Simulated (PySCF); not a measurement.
Donors bound to In(F)3. Gas-phase values, no solvent. One relaxed conformer stands for each flexible species; it need not be the lowest. Strings in code marks are SMILES.

Computed with B3LYP-D3(BJ)/def2-TZVP // PBE0-D4/def2-SVP in PySCF 2.14.0. All candidates: neutral, multiplicity 1. B3LYP has the VWN-RPA correlation part, as in Gaussian. Excitations are Tamm–Dancoff values on a coarser integration grid. The basis has no diffuse functions, so Rydberg states are missing or too high.

| Property | Result |
|---|---|
| S1 excitation (TDA) | 5.60 eV |
| HOMO | -8.77 eV |
| LUMO | -2.62 eV |

### Question
Name which member has these values.
A) [In(F)3(CH3CN)]
B) [In(F)3(pyridine)]
C) [In(F)3(N(CH3)3)]
D) `[F][In]([F])[F]`

### Answer
B, [In(F)3(pyridine)]. The others give [In(F)3(N(CH3)3)]: 5.83 eV, -8.69 eV, -2.11 eV; `[F][In]([F])[F]`: 5.69 eV, -10.88 eV, -3.97 eV; [In(F)3(CH3CN)]: 6.38 eV, -9.51 eV, -1.89 eV
